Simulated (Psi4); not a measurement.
The Psi4 input:
```
memory 2 GB

molecule mol {
0 2
Si    1.599887    0.347367    0.048489
C     0.098829   -0.730517   -0.378432
Si   -1.553069    0.009259    0.194946
H     2.874026   -0.305758   -0.245740
H     1.522582    1.684123   -0.530948
H     0.069946   -0.886209   -1.459556
H     0.225702   -1.717863    0.066588
H    -2.669198   -0.855250   -0.203237
H    -1.737174    1.327114   -0.417504
H    -1.534314    0.144190    1.652897
}

set {
  basis sto-3g
  reference uks
}

energy('blyp')
print_variables()
```

Problem. What does this run give for the <S^2>, number of basis functions, total energy, dipole moment?

Solution. 
| Quantity | Result |
|---|---|
| <S^2> | 0.751 |
| number of basis functions | 30 |
| total energy | -613.9408 Eh |
| dipole moment | 0.25 D |

These values belong to the state on which the SCF converged, which isn't shown to be the lowest.
